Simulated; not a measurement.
Question: Successive ionisation energies (eV) of one element, from differences of total energies of ions in their ground configurations, starting at charge 22: 566.55, 596.99, 627.78, 763.92, 796.88, 830.10, 863.55, 975.64, 1012.5, 1118.9, 1157.1, 1361.3, 1426.3, 1492.4, 1559.6, 1627.9, 1697.2, 1767.6, 1839.0, 1927.4, 2001.6, 2076.8. Method: Dirac Kohn-Sham, PBE, spin-unpolarised, spherical densities, finite nucleus; open shells fill j = l - 1/2 first; Fermi nuclear charge, rms radius 5.7436 fm; computed with a radial shooting solver on a logarithmic mesh with Libxc functionals. Which element is it?

Answer: Neptunium (Z = 93). The first species listed is Np22+ in [Xe] 4f14 5d3, the last Np43+ in [Kr] 4d10 4f4.

Cost: 23 timed runs behind this took 0.12 to 0.16 s of wall time each (median 0.13 s), on one thread (processor not recorded).
